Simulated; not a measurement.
The lawrencium ion Lr+ inside a hard spherical wall (all orbitals vanish at R), configuration held at [Rn] 5f14 7s2 and not refilled when levels cross. Calculated with a radial shooting solver on a logarithmic mesh with Libxc functionals: scalar-relativistic Kohn-Sham, LDA (Slater exchange, Perdew-Wang correlation), spin-polarised, spherical densities, finite nucleus; Fermi nuclear charge, rms radius 5.95 fm (estimated from 0.836 A^(1/3) + 0.57 fm). Eigenvalues in eV for spin up, with the zero of energy where the potential of the charges vanishes at infinity; a dash marks a level that is unbound or too diffuse for the functional's potential to be trusted. A positive occupied level is held by the wall or, in an anion where self-interaction has pushed it up, behind a barrier. The pressure on the wall is -dE/dV.

| R (bohr) | E (hartree) | kinetic (hartree) | e(6s) | e(6p) | e(5f) | e(7s) | e(6d, empty) | e(7p, empty) | pressure (GPa) |
|---|---|---|---|---|---|---|---|---|---|
| free | -37474.0293 | 46563.694 | -79.029 | -38.103 | -19.979 | -11.742 | -8.363 | -6.092 | 0 |
| 10 | -37474.0292 | 46563.696 | -79.024 | -38.098 | -19.974 | -11.738 | -8.358 | -6.047 | 0.00271 |
| 8 | -37474.0277 | 46563.716 | -78.951 | -38.027 | -19.901 | -11.671 | -8.285 | -5.752 | 0.0899 |
| 6 | -37474.0001 | 46563.946 | -78.318 | -37.419 | -19.271 | -10.923 | -7.613 | -3.780 | 2.61 |
| 5 | -37473.9152 | 46564.477 | -77.247 | -36.409 | -18.197 | -9.188 | -6.313 | -0.116 | 14.5 |
| 4 | -37473.5682 | 46566.303 | -74.705 | -34.050 | -15.582 | -3.513 | -2.715 | 10.210 | 98.7 |
| 3.5 | -37473.0384 | 46568.932 | -71.976 | -31.463 | -12.667 | 3.800 | 1.491 | 22.149 | 303 |
| 3 | -37471.7054 | 46575.289 | -66.748 | -26.161 | -6.864 | 19.447 | 10.007 | 45.481 | 1100 |
| 2 | -37454.8503 | 46645.027 | -28.022 | 21.566 | 35.307 | 152.84 | 80.125 | 215.54 | 27600 |
| 1.5 | -37398.7213 | 46850.655 | 69.091 | 149.56 | 118.02 | 453.59 | 247.78 | 564.99 | 240000 |

Run times: 10 timed runs behind this needed 0.22 to 0.28 s of wall time each (median 0.25 s), on one thread (processor not recorded).
